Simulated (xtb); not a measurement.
Cl3SW, doublet, geometry from GFN2-xTB (such geometries of metal compounds can be far from the true shape) (the multiplicity is a formal guess).

Here is a job for xtb.
```
$ xtb mol.xyz --gfn 1 --uhf 1 --alpb water --json

# file mol.xyz
5

W      0.12070208     0.00324171     0.05559254
S      1.58902874    -0.87290878    -1.27642262
Cl     0.64241926     0.78946833     1.98969859
Cl    -1.06414172     1.47005103    -1.18127642
Cl    -1.59924304    -1.45206913     0.15092572
```

Problem. Give the partial charges in atom order at the level GFN1-xTB with ALPB(water) (xtb).

Solution. W1 1.00, S2 -0.27, Cl3 -0.19, Cl4 -0.27, Cl5 -0.27

Problem. What is the computed total energy (GFN1-xTB with ALPB(water))?

Solution. -18.867846 Ha

Problem. Predict the dipole moment from GFN1-xTB with ALPB(water).

Solution. 3.24 D
